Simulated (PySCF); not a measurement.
Isomers of C5H10F2OSi.

All values: PBE0/def2-SVPD (PySCF) at PBE0-D3(BJ)/def2-SVP geometries, gas phase, one conformer each. Core orbitals are frozen in the response; Δα² is half the sum of the squared differences of the principal polarisabilities.

**Question.** Rank by HOMO energy, highest first.
A. `[CH3:1][C@@H:2]1[CH2:3][SiH2:4][C@@H:5]([F:6])[C@@H:7]([F:8])[O:9]1` with C1–C2–C3–Si4 -172°, C2–C3–Si4–C5 42°, C3–Si4–C5–F6 -167°, Si4–C5–C7–F8 -64°
B. `[CH3:1][O:2][C:3]1([CH:4]([F:5])[F:6])[CH2:7][SiH2:8][CH2:9]1` with C1–O2–C3–C4 73°, O2–C3–C4–F5 -72°, O2–C3–C7–Si8 -134°, C3–C7–Si8–C9 13°, C7–Si8–C9–C3 -13°, O2–C3–C9–Si8 139°
C. `[F:1][CH:2]([F:3])[CH2:4][Si@@H:5]1[CH2:6][CH2:7][CH2:8][O:9]1` with F1–C2–C4–Si5 71°, C2–C4–Si5–C6 -52°, C4–Si5–C6–C7 -134°, Si5–C6–C7–C8 35°, C6–C7–C8–O9 -40°, C7–C8–O9–Si5 25°
D. `[CH3:1][C@@H:2]1[CH2:3][SiH2:4][C@@H:5]([F:6])[C@H:7]([F:8])[O:9]1` with C1–C2–C3–Si4 -74°, C2–C3–Si4–C5 -48°, C3–Si4–C5–F6 -71°, Si4–C5–C7–F8 72°

**Answer.** B (-7.60 eV), C (-7.77 eV), A (-7.94 eV), D (-8.14 eV).

**Question.** Rank by polarisability anisotropy Δα, lowest first.
A. `[CH3:1][C@@H:2]1[CH2:3][SiH2:4][C@@H:5]([F:6])[C@H:7]([F:8])[O:9]1` with C1–C2–C3–Si4 -74°, C2–C3–Si4–C5 -48°, C3–Si4–C5–F6 -71°, Si4–C5–C7–F8 72°
B. `[F:1][CH:2]([F:3])[C@H:4]1[CH2:5][SiH2:6][CH2:7][CH2:8][O:9]1` with F1–C2–C4–C5 65°, C2–C4–C5–Si6 174°, C4–C5–Si6–C7 -40°, C5–Si6–C7–C8 40°, Si6–C7–C8–O9 -55°
C. `[CH3:1][O:2][C:3]1([CH:4]([F:5])[F:6])[CH2:7][SiH2:8][CH2:9]1` with C1–O2–C3–C4 73°, O2–C3–C4–F5 -72°, O2–C3–C7–Si8 -134°, C3–C7–Si8–C9 13°, C7–Si8–C9–C3 -13°, O2–C3–C9–Si8 139°
D. `[CH3:1][C@@H:2]1[CH2:3][SiH2:4][C@@H:5]([F:6])[C@@H:7]([F:8])[O:9]1` with C1–C2–C3–Si4 -172°, C2–C3–Si4–C5 42°, C3–Si4–C5–F6 -167°, Si4–C5–C7–F8 -64°

**Answer.** A (1.65 Å³), B (2.65 Å³), D (2.93 Å³), C (3.65 Å³).

All values together:

| SMILES | μ (D) | HOMO (eV) | LUMO (eV) | α (Å³) | Δα (Å³) | ΔSCF removal energy (eV) |
| --- | --- | --- | --- | --- | --- | --- |
| FC(F)[C@H]1C[SiH2]CCO1 | 2.47 | -7.89 | 0.49 | 13.31 | 2.65 | 9.79 |
| C[C@@H]1C[SiH2][C@@H](F)[C@H](F)O1 | 1.65 | -8.14 | 0.40 | 13.10 | 1.65 | 9.99 |
| COC1(C(F)F)C[SiH2]C1 | 1.16 | -7.60 | 0.23 | 13.39 | 3.65 | 9.42 |
| FC(F)C[Si@@H]1CCCO1 | 1.06 | -7.77 | 0.54 | 12.89 | 3.04 | 9.69 |
| C[C@@H]1C[SiH2][C@@H](F)[C@@H](F)O1 | 2.88 | -7.94 | 0.22 | 13.29 | 2.93 | 9.79 |

Conformers: `[F:1][CH:2]([F:3])[C@H:4]1[CH2:5][SiH2:6][CH2:7][CH2:8][O:9]1` with F1–C2–C4–C5 65°, C2–C4–C5–Si6 174°, C4–C5–Si6–C7 -40°, C5–Si6–C7–C8 40°, Si6–C7–C8–O9 -55°; `[CH3:1][C@@H:2]1[CH2:3][SiH2:4][C@@H:5]([F:6])[C@H:7]([F:8])[O:9]1` with C1–C2–C3–Si4 -74°, C2–C3–Si4–C5 -48°, C3–Si4–C5–F6 -71°, Si4–C5–C7–F8 72°; `[CH3:1][O:2][C:3]1([CH:4]([F:5])[F:6])[CH2:7][SiH2:8][CH2:9]1` with C1–O2–C3–C4 73°, O2–C3–C4–F5 -72°, O2–C3–C7–Si8 -134°, C3–C7–Si8–C9 13°, C7–Si8–C9–C3 -13°, O2–C3–C9–Si8 139°; `[F:1][CH:2]([F:3])[CH2:4][Si@@H:5]1[CH2:6][CH2:7][CH2:8][O:9]1` with F1–C2–C4–Si5 71°, C2–C4–Si5–C6 -52°, C4–Si5–C6–C7 -134°, Si5–C6–C7–C8 35°, C6–C7–C8–O9 -40°, C7–C8–O9–Si5 25°; `[CH3:1][C@@H:2]1[CH2:3][SiH2:4][C@@H:5]([F:6])[C@@H:7]([F:8])[O:9]1` with C1–C2–C3–Si4 -172°, C2–C3–Si4–C5 42°, C3–Si4–C5–F6 -167°, Si4–C5–C7–F8 -64°.

**Question.** By how much does the ΔSCF value exceed −ε(HOMO) over the species that have both?

**Answer.** By 1.82 to 1.91 eV, 1.87 eV on average, over 5 species.

Timing: 5 timed runs behind this (TDDFT PBE0/def2-SVPD; inputs of 19 atoms) took 5.4 to 16 min of wall time each (median 5.7 min), on one thread of various Arm Neoverse and Intel Xeon processors. The hosts were shared with other jobs.
